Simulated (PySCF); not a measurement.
**Electron correlation in Rn+ (radon, charge +1)**

[Xe] 4f14 5d10 6s2 6p5, 2P determinant. All numbers are calculated (PySCF 2.14, scalar relativity through the core potential, in aug-cc-pVTZ-PP with one added diffuse shell each of d, f type with ECP60MDF (6s5p5d3f, 67 functions)). Frozen: 5s2 5p6 5d10; 7 electrons correlated.

| level | correlation energy (mhartree) |
| --- | --- |
| CCSD | -117.38 |
| (T) | -3.05 |
| CCSD(T) | -120.43 |

Diagnostics: T1 = 0.0056, D1 = 0.0149, largest double amplitude 0.026.

Spin-orbit coupling, absent here, splits the open shell strongly.

Cost of the coupled-cluster step: about 5 core-seconds, for 7 correlated electrons.
